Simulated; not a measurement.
Problem. Charge is removed step by step from the 5p3/2 level of Yb, starting from [Kr] 4d10 4f14 5s2 5p(1/2: 2, 3/2: 4) 6s2. All-electron calculation, Dirac Kohn-Sham, PBE, spin-unpolarised, spherical densities, point nucleus. Program: a radial shooting solver on a logarithmic mesh with Libxc functionals. At the starting occupation the eigenvalue is -25.708 eV. Estimate the energy to remove one whole electron from this level, the eigenvalue at the end, and how far E(n) bends from a straight line.

Solution. Delta-SCF 31.216 eV; final eigenvalue -37.032 eV; the deviation from the straight line is -1.419 eV at 0.5 electron removed, the largest on the grid computed. Slater's transition state (half an electron removed) gives 31.139 eV. Integrating minus the eigenvalue over the occupation (Janak's theorem) gives 31.216 eV. The mean slope of the eigenvalue, de/dn, is 11.3 eV per electron.

Cost: 5 timed runs behind this took 0.2 to 0.3 s of wall time each (median 0.21 s), on one thread (processor not recorded).
